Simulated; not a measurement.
C14H18FLaO⁺, that is LaCp2F(THF) with one electron fewer. Charge 1, multiplicity 2. Geometry PBE-D4/def2-SVP; atoms count from 1.

Cartesian coordinates in Å:
```
La 1.226 -0.331 0.063
C 2.720 1.661 -1.489
C 2.922 1.940 -0.126
C 1.678 2.468 0.405
C 0.714 2.483 -0.640
C 1.353 2.015 -1.821
H 3.482 1.313 -2.200
H 3.862 1.836 0.432
H 1.531 2.838 1.430
H -0.310 2.875 -0.573
H 0.918 2.008 -2.828
C 1.808 -2.101 -2.118
C 1.310 -0.980 -2.835
C -0.107 -0.851 -2.554
C -0.471 -1.889 -1.678
C 0.709 -2.692 -1.429
H 2.832 -2.496 -2.157
H 1.876 -0.376 -3.555
H -0.781 -0.109 -3.001
H -1.484 -2.116 -1.317
H 0.745 -3.616 -0.833
F 2.245 -1.314 1.676
O -0.917 -0.141 1.342
C -1.132 -0.850 2.619
C -2.486 -0.355 3.112
C -3.243 -0.105 1.799
C -2.161 0.510 0.920
H -0.281 -0.617 3.288
H -1.135 -1.940 2.407
H -2.985 -1.092 3.770
H -2.372 0.589 3.686
H -3.604 -1.061 1.364
H -4.116 0.564 1.917
H -2.292 0.326 -0.167
H -2.053 1.603 1.091
```

In the def2 sets La takes a core potential; there is no spin–orbit coupling. Single mean-field runs in def2-TZVP are fitted with def2-universal-jkfit.

Question: Estimate the Mulliken populations of the heavy atoms from the PBE0/def2-TZVP orbitals of the program.

Answer: 
```tsv
atom	charge (e)	spin (α − β)	d electrons
La1	1.32	-0.01	1.18
C2	-0.16	0.06	–
C3	-0.25	0.04	–
C4	-0.13	0.30	–
C5	-0.23	-0.10	–
C6	-0.14	0.25	–
C12	-0.24	-0.09	–
C13	-0.15	0.21	–
C14	-0.15	0.10	–
C15	-0.24	0.00	–
C16	-0.13	0.31	–
F22	-0.49	0.00	–
O23	-0.36	0.00	–
C24	-0.12	0.00	–
C25	-0.21	0.00	–
C26	-0.20	0.00	–
C27	-0.12	0.00	–
```
Mulliken values depend strongly on the basis.

Question: Where does the spin sit?

Answer: Summed by element: La -0.01, C 1.07, H -0.05, F 0.00, O 0.00, of 1 unpaired in all. Largest on single atoms: C16 0.31, C4 0.30, C6 0.25.

Question: And the Mayer bond orders between heavy atoms (over 0.3)?

Answer: La1–F22 0.88 (2.15 Å); C2–C3 1.43 (1.41 Å); C2–C6 1.14 (1.45 Å); C3–C4 1.16 (1.45 Å); C4–C5 1.30 (1.42 Å); C5–C6 1.31 (1.42 Å); C12–C13 1.32 (1.42 Å); C12–C16 1.30 (1.43 Å); C13–C14 1.13 (1.45 Å); C14–C15 1.43 (1.41 Å); C15–C16 1.16 (1.45 Å); O23–C24 0.84 (1.48 Å); O23–C27 0.86 (1.47 Å); C24–C25 1.02 (1.52 Å); C25–C26 0.99 (1.54 Å); C26–C27 1.04 (1.52 Å).
